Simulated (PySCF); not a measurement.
## Magnetisability: SMILES c1c(SC)c[nH+]cc1, [C6H8NS]+, charge +1

Molfile (atoms numbered from 1):
```
C6H8NS
     RDKit          3D

 16 16  0  0  0  0  0  0  0  0999 V2000
   -2.7256   -0.9708   -0.5666 C   0  0  0  0  0  0  0  0  0  0  0  0
   -1.9342    0.6281   -0.8771 S   0  0  0  0  0  0  0  0  0  0  0  0
   -0.3252    0.4266   -0.2673 C   0  0  0  0  0  0  0  0  0  0  0  0
    0.1975   -0.7426    0.3180 C   0  0  0  0  0  0  0  0  0  0  0  0
    1.5035   -0.7633    0.7677 C   0  0  0  0  0  0  0  0  0  0  0  0
    2.2989    0.3648    0.6422 C   0  0  0  0  0  0  0  0  0  0  0  0
    1.7810    1.4643    0.0830 N   0  0  0  0  0  0  0  0  0  0  0  0
    0.5307    1.5307   -0.3628 C   0  0  0  0  0  0  0  0  0  0  0  0
   -3.7484   -0.8549   -0.9149 H   0  0  0  0  0  0  0  0  0  0  0  0
   -2.2353   -1.7510   -1.1407 H   0  0  0  0  0  0  0  0  0  0  0  0
   -2.7292   -1.1877    0.4971 H   0  0  0  0  0  0  0  0  0  0  0  0
   -0.4141   -1.6239    0.4199 H   0  0  0  0  0  0  0  0  0  0  0  0
    1.9111   -1.6541    1.2181 H   0  0  0  0  0  0  0  0  0  0  0  0
    3.3233    0.3957    0.9763 H   0  0  0  0  0  0  0  0  0  0  0  0
    2.3694    2.2909   -0.0025 H   0  0  0  0  0  0  0  0  0  0  0  0
    0.1890    2.4560   -0.8016 H   0  0  0  0  0  0  0  0  0  0  0  0
  1  2  1  0
  2  3  1  0
  3  4  1  0
  4  5  2  0
  5  6  1  0
  6  7  2  0
  7  8  1  0
  8  3  2  0
  1  9  1  0
  1 10  1  0
  1 11  1  0
  4 12  1  0
  5 13  1  0
  6 14  1  0
  7 15  1  0
  8 16  1  0
M  CHG  1   7   1
M  END
```

Computed, not measured: PySCF, GIAO CAM-B3LYP/pcSseg-1 magnetisability, rotational g tensor and spin-rotation constants, non-relativistic, gas phase. Geometry: GFN2-xTB.

For an ion the centre-of-mass motion in the field is neglected.

Problem. What are the magnetisability and the molar susceptibility?

Solution. Isotropic -1309 × 10⁻³⁰ J/T², or -78.8 × 10⁻⁶ cm³/mol; principal values -1875, -1057, -994 × 10⁻³⁰ J/T², anisotropy 851 × 10⁻³⁰ J/T² (root of half the summed squared differences of the principal values). The susceptibility is in cgs units.

Problem. Split it along the inertial axes a, b, c into diamagnetic and paramagnetic parts about the centre of mass, with the quadrupole moment.

Solution. 
```tsv
axis	χ (10⁻⁶ cm³/mol)	diamagnetic (10⁻⁶ cm³/mol)	paramagnetic (10⁻⁶ cm³/mol)	summed x² of all electrons (Å²)	quadrupole Θ (D Å)
a	-63.6	-385.0	321.4	246.6	+26.40
b	-59.9	-1102.9	1043.0	77.4	-0.08
c	-112.9	-1374.8	1261.9	13.3	-26.32
```
Anisotropies 2χaa − χbb − χcc = +45.6 and 2χbb − χaa − χcc = +56.7 × 10⁻⁶ cm³/mol. Θ is traceless in Buckingham's convention.

Problem. And the rotational g tensor?

Solution. 
| axis | rotational constant (GHz) | g | nuclear part | electronic part |
| --- | --- | --- | --- | --- |
| a | 4.2905 | -0.0408 | 0.6070 | -0.6478 |
| b | 1.1637 | -0.0046 | 0.5656 | -0.5702 |
| c | 0.9209 | +0.0260 | 0.5719 | -0.5459 |

Asymmetric top; isotopes 12C, 1H, 14N, 32S; no vibrational averaging.

Cost: the PySCF run behind this (16 atoms in its input) needed 71 s on one thread of Arm Neoverse N1, with a peak memory of 0.98 GiB. The host was shared with other jobs.
